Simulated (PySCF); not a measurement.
How methods differ on the ionisation energy of Sg⁷⁴⁺

Sg⁷⁴⁺ [Ar] 3d10 4s2 4p2 (3P) → Sg⁷⁵⁺ [Ar] 3d10 4s2 4p1 (2P), as a difference of total energies. Calculation: PySCF 2.14, in an uncontracted even-tempered set (17 s from 14 bohr⁻², ratio 2.5; 14 p from 18 bohr⁻², ratio 2.5; 7 d from 32 bohr⁻², ratio 2.5; 4 f from 83 bohr⁻², ratio 2.7; 4 g from 120 bohr⁻², ratio 2.7); scalar relativity by spin-free X2C-1e. Correlated levels: outer shells: [Ne] frozen; virtual orbitals above 40 to 60 times the deepest correlated orbital energy dropped. The calculations carry no spin-orbit coupling.

```csv
method,ionisation energy (eV)
UHF,5969.3
LDA,5971.7
PBE,5971.1
PBE0,5971.0
r2SCAN,5971.4
TPSSh,5970.8
revPBE,5970.7
MP2 (outer shells),5970.5
SCS-MP2 (outer shells),5970.2
```

Spin-orbit coupling is strong in these open shells (close to jj coupling). The scalar numbers leave it out and a first-order estimate fails, so it can dominate the gap to the real levels.

Breit and QED terms and the two-electron picture change are absent.

For comparison: 6460 ± 90 eV (theoretical estimate listed by NIST; NIST Atomic Spectra Database, ionization energies).
